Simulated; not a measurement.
Gas-phase electronic energies from the program, PBE0-D4/def2-TZVP geometries. CCSD(T)/CBS adds triple-zeta CCSD(T) − MP2 to the extrapolated MP2 energy (def2 sets, frozen cores). This one scheme is used for every species. Functionals use def2-TZVPP. Each species was taken in one conformer, which may not be the lowest.

Consider the cleavage of the B–Si bond: `B[SiH2][CH]1[NH][AlH]1` + `[OH][AlH][OH]` → `B[O][AlH][OH]` + `[SiH3][CH]1[NH][AlH]1`.

Task: Is it downhill or uphill in electronic energy at CCSD(T)/CBS, and by how much? (Estimate.)

Result: Computed: Downhill: ΔE = -168.2 kJ/mol.

Task: What do these levels give: PBE-D4, r2SCAN-D4, PBE0-D4, ωB97M-V, r2SCAN, PBE0, MP2/def2-TZVPP, SCS-MP2/def2-TZVPP, HF/def2-QZVPP, MP2/def2-QZVPP, SCS-MP2/def2-QZVPP, HF/CBS(def2)? (Estimate.)

Result: the program gave: PBE-D4 -157.4, r2SCAN-D4 -168.0, PBE0-D4 -163.5, ωB97M-V -175.9, r2SCAN -168.6, PBE0 -165.2, MP2/def2-TZVPP -174.7, SCS-MP2/def2-TZVPP -177.4, HF/def2-QZVPP -192.5, MP2/def2-QZVPP -173.6, SCS-MP2/def2-QZVPP -176.3, HF/CBS(def2) -192.7 kJ/mol.

Largest T1 diagnostic among the species: 0.015.

In def2-TZVPP, CCSD(T) changes the Hartree–Fock value by +21.0 kJ/mol (the triples alone add +2.1 kJ/mol) and MP2 changes it by +16.9 kJ/mol. From PBE to PBE0 (25 % exact exchange), in def2-TZVPP and without D4, ΔE moves by −6.0 kJ/mol.

Wall-clock times of runs on species here (6 to 12 atoms): PBE-D4/def2-TZVPP single point (4 runs), 0.45 to 3.4 s each; PBE0-D4/def2-TZVP vibrational analysis (3 runs), 11 s to 2.4 min each. They ran on 2 to 4 threads of various Arm Neoverse and Intel Xeon processors. The hosts were shared, so the times are rough. The program was a development build.
